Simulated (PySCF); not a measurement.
Al₂Br₄F₂, neutral, multiplicity 1. Atoms are numbered in the order given.

```xyz
8

Al     0.0000     0.0000     1.4113
Al     0.0000     0.0000    -1.4113
F     -1.1719     0.0000     0.0000
Br     0.0000     1.9855     2.4370
Br     0.0000    -1.9855     2.4370
F      1.1719     0.0000     0.0000
Br     0.0000     1.9855    -2.4370
Br     0.0000    -1.9855    -2.4370
```

Coordinates come from a B3LYP-D3(BJ)/def2-SVP optimisation. The isomer is the one that the SMILES or the coordinates give; other isomers of the formula were not compared.

Calculation: CAM-B3LYP/def2-SVP (PySCF).

Symmetry labels are those of the subgroup D2h that the program uses (full group D2h).

Computed valence orbital energies around the gap with their symmetry:
| orbital | symmetry | energy (eV) |
|---|---|---|
| HOMO−7 | Ag | -10.73 |
| HOMO−6 | B3u | -10.66 |
| HOMO−5 | B2g | -10.52 |
| HOMO−4 | B1u | -10.48 |
| HOMO−3 | Au | -10.26 |
| HOMO−2 | B1g | -10.23 |
| HOMO−1 | B2u | -10.14 |
| HOMO | B3g | -10.01 |
| LUMO | Ag | -0.05 |
| LUMO+1 | B3u | 0.74 |
| LUMO+2 | B1u | 0.99 |
| LUMO+3 | B2g | 1.72 |
